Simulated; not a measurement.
`C[N](C)[Hf]([F])([N](C)C)[N](C)C` + `FB[SeH]` → `C[N](C)[Hf]([F])([SeH])[N](C)C` + `CN(C)BF`  (redistribution)

Isolated molecules relaxed with PBE0-D4/def2-TZVP; ΔE leaves out vibrations. CCSD(T)/CBS is the MP2 limit (def2-TZVPP, def2-QZVPP) plus CCSD(T) − MP2 in def2-TZVPP, frozen cores. DFT in def2-TZVPP. def2 core potentials past Kr. For Hf, Se outer-core shells are correlated without core-valence functions, which leaves a few kJ/mol of doubt a bond. Scalar relativity is left out up to krypton. Each species was taken in one conformer, which may not be the lowest.

CCSD(T)/CBS gives -128.9 kJ/mol.

Question: Another level gave -129.3 kJ/mol. Which?
A. LC-ωPBE/def2-TZVPP
B. HF/def2-TZVPP
C. r2SCAN/def2-TZVPP
D. CCSD(T)/def2-TZVPP

Answer: C. r2SCAN -129.3, LC-ωPBE -134.0, CCSD(T)/def2-TZVPP -124.7, HF/def2-TZVPP -145.4 kJ/mol.

Largest T1 diagnostic among the species: 0.014.

From PBE to PBE0 (25 % exact exchange), in def2-TZVPP and without D4, ΔE moves by −8.1 kJ/mol. The D4 term adds +3.8 kJ/mol with B3LYP and +2.9 kJ/mol with PBE0; it sums over pairs of atoms, weighted by their polarisabilities, and B3LYP, whose exchange is more repulsive, gets the larger term.

B3LYP here is the variant with VWN-RPA as its local correlation; programs differ in this.

CCSD(T)/CBS has its own doubt, a few kJ/mol and more with outer-core shells, so smaller differences from it don't rank the levels.

Wall times of runs on species here (5 to 29 atoms): PBE0-D4/def2-TZVPP single point (4 runs), 1.5 to 7.5 s each on 2 to 11 threads, plus one NVIDIA H100 GPU for 2 of the runs; PBE0-D4/def2-TZVP vibrational analysis (2 runs), 41 to 86 s each on 2 to 4 threads. They ran on AMD EPYC 7R13 or Intel Xeon 6975P-C (where recorded). Some hosts and some GPUs were shared, so the times are rough. The program was a development build.
